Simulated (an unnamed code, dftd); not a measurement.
Species: AlP, charge 0, triplet. AlP (SMILES [Al]=[P], triplet).
B3LYP-D3(BJ)/def2-TZVP minimum from the unnamed code:
```xyz
2

Al     0.0000     0.0000    -1.1909
P      0.0000     0.0000     1.0321
```
Charge 0, spin multiplicity 3.

Property: enthalpy of formation at 298 K (by atomisation, with harmonic B3LYP-D3(BJ) thermal terms and the atoms' measured values of the G2/97 table; no spin-orbit terms), in kcal/mol. UHF or UKS for unpaired electrons; spin-orbit terms are left out. Cores are frozen in correlated methods. Rows without X2C or -DK are non-relativistic. CBS(X,Y): correlation extrapolated as X^-3, Hartree-Fock from the larger set (Q,5: extrapolated as (X+1)exp(-9√X)). A bracket is a step between two methods taken in the basis named. The functionals are non-relativistic, so their misses hold any scalar relativity. Double hybrids freeze cores in their MP2 part. '+ core + X2C': CCSD(T) terms for core correlation (cc-pwCVTZ, 1s frozen past Ne) and scalar relativity (cc-pVTZ-DK). Where a partner has so few electrons that a lower coupled-cluster level is exact, that level stands in. The UHF reference of AlP ([Al]=[P], triplet) is spin-contaminated (<S^2> up to 0.08 over the pure value in the sets run). The determinant of AlP ([Al]=[P], triplet) is a saddle point of the SCF energy; a lower one exists, which strains HF and MP2.

```
level                                                                                                                          program  enthalpy of formation at 298 K (kcal/mol)  difference against the last row
----------------------------------------------------------------------------------------------------------------------  --------------  -----------------------------------------  -------------------------------
HF/cc-pV(T+d)Z                                                                                                                 unnamed                                      137.6                             35.8
PBE-D4/def2-TZVPD                                                                                                      unnamed + dftd4                                       94.3                             -7.5
r2SCAN-D4/def2-TZVPD                                                                                                   unnamed + dftd4                                       97.7                             -4.1
r2SCAN/def2-TZVPD                                                                                                              unnamed                                       97.9                             -3.9
B3LYP-D4/def2-TZVPD                                                                                                    unnamed + dftd4                                       99.0                             -2.8
CAM-B3LYP/def2-TZVPD                                                                                                           unnamed                                      104.0                              2.2
wB97M-V/def2-TZVPD                                                                                                             unnamed                                      100.5                             -1.3
B2PLYP-D3(BJ)/def2-TZVPD                                                                                               unnamed + dftd3                                      104.1                              2.3
CCSD/cc-pV(Q+d)Z                                                                                                               unnamed                                      109.9                              8.1
CCSD/CBS(cc-pV(Q+d)Z,cc-pV(5+d)Z)                                                                                              unnamed                                      107.8                              6.0
CCSD(T)/CBS(cc-pV(T+d)Z,cc-pV(Q+d)Z) + core + X2C                                                                              unnamed                                      102.7                              0.9
CCSDT(Q)/cc-pV(D+d)Z                                                                                                           unnamed                                      117.4                             15.6
CCSD(T)/CBS(cc-pV(Q+d)Z,cc-pV(5+d)Z) + [CCSDT(Q) - CCSD(T)]/cc-pV(Q+d)Z + core + X2C                                           unnamed                                      101.7                             -0.1
CCSD(T)/CBS(cc-pV(Q+d)Z,cc-pV(5+d)Z) + [CCSDT(Q) - CCSD(T)]/cc-pV(Q+d)Z + [CCSDTQ - CCSDT(Q)]/cc-pV(D+d)Z + core + X2C         unnamed                                      101.8                              0.0
```
